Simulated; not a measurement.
Wavefunction ladder for `[GaH2][c]1ccccc1`

Z-matrix (Å, degrees):
```
Ga
C 1 1.951
H 1 1.570 2 119.3
H 1 1.571 2 119.1 3 180.0
C 2 1.398 1 121.1 3 0.1
C 2 1.398 1 120.9 3 -179.9
C 5 1.387 2 121.2 1 180.0
H 5 1.086 2 119.8 1 -0.0
C 6 1.387 2 121.2 1 -180.0
H 6 1.086 2 119.8 1 0.0
C 7 1.388 5 119.8 2 0.0
H 7 1.084 5 120.1 2 -180.0
H 9 1.084 6 120.1 2 -180.0
H 11 1.084 7 120.0 5 180.0
```

Charge 0, multiplicity 1. Correlated methods include outer-core shells of Ga, which these sets cover unevenly. Scalar relativity is left out up to krypton. Geometry: relaxed with PBE0-D4/def2-TZVP. Frozen core, restricted reference, the Gaussian-basis code of the program.

```tsv
basis	HF (Eh)	MP2 corr.	CCSD corr.	(T)	CCSD(T) total
def2-SVP	-2154.10134	?	-1.02747	?	?
def2-TZVPP	?	-1.17531	–	–	–
def2-QZVPP	-2154.64921	?	–	–	–
```

Problem. Fill in the withheld values. (An estimate is asked.)

Solution. The calculation gave: def2-SVP MP2 corr.: -0.99284; def2-SVP (T): -0.04429; def2-SVP CCSD(T) total: -2155.17310; def2-TZVPP HF (Eh): -2154.59923; def2-QZVPP MP2 corr.: -1.48221.

Wall-clock times of runs on this molecule (14 atoms): PBE0-D4/def2-SVP single point, 2.4 s; MP2/def2-TZVPP single point, 11 s; PBE0-D4/def2-TZVP relaxation, 47 s; PBE0-D4/def2-TZVP vibrational analysis, 8.4 min. They ran on 4 threads of Arm Neoverse V1. The hosts were shared, and the program was a development build.
